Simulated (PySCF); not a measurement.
Compound: Mo(H2O)(CO)5, C5H2MoO6 (singlet state).
Bonds: Mo1–O2, Mo1–C5, Mo1–C7, Mo1–C9, Mo1–C11, Mo1–C13, C5–O6, C7–O8, C9–O10, C11–O12, C13–O14. Hydrogens: H3, H4 on O2.

Computed with PySCF 2.14.0, PBE0-D3(BJ)/def2-SVP geometry optimisation, gas phase, def2 core potentials past Kr.

Task: How far are the bound atoms from Mo1?

Result: 6 atoms: C5 1.959 Å, C9 2.039 Å, C11 2.043 Å, C13 2.044 Å, C7 2.053 Å, O2 2.335 Å. The nearest atom not counted as bound is H4, at 2.84 Å (others tie with it).

Task: List the angles at Mo1.

Result: 
```
      angle  degrees  distance of the outer atoms (Å)
  O2–Mo1–C5    179.3                             4.29
  C7–Mo1–C9    177.4                             4.09
C11–Mo1–C13    176.8                             4.09
  O2–Mo1–C9     92.2                             3.16
 O2–Mo1–C11     91.6                             3.15
 O2–Mo1–C13     91.5                             3.14
  O2–Mo1–C7     90.4                             3.12
 C9–Mo1–C11     90.3                             2.89
 C9–Mo1–C13     90.3                             2.89
 C7–Mo1–C11     89.6                             2.89
 C7–Mo1–C13     89.6                             2.89
  C5–Mo1–C7     88.9                             2.81
  C5–Mo1–C9     88.5                             2.79
 C5–Mo1–C11     88.5                             2.79
 C5–Mo1–C13     88.4                             2.79
```

Task: What is the shape at Mo1?

Result: Octahedral: the three widest angles are 179.3°, 177.4° and 176.8°, the others run from 88.4° to 92.2°. The Mo–C distances aren't all alike: 1.959 to 2.053 Å.

Task: What are the other bond lengths?

Result: C5–O6 1.152 Å; C7–O8 and 3 like bonds 1.145 Å. (A selection.)

Task: Give some angles away from the centre.

Result: Mo1–C5–O6 179.9°, Mo1–C7–O8 176.8°.

Point group: Cs (tolerance 0.08 Å). Charge 0, singlet. Whether it is a minimum is left open (no frequencies).

The run took 4.4 min of wall time on Arm Neoverse V1, one thread, no GPU, on a shared host, and the process peaked at 0.91 GiB of memory. This is the geometry optimisation.
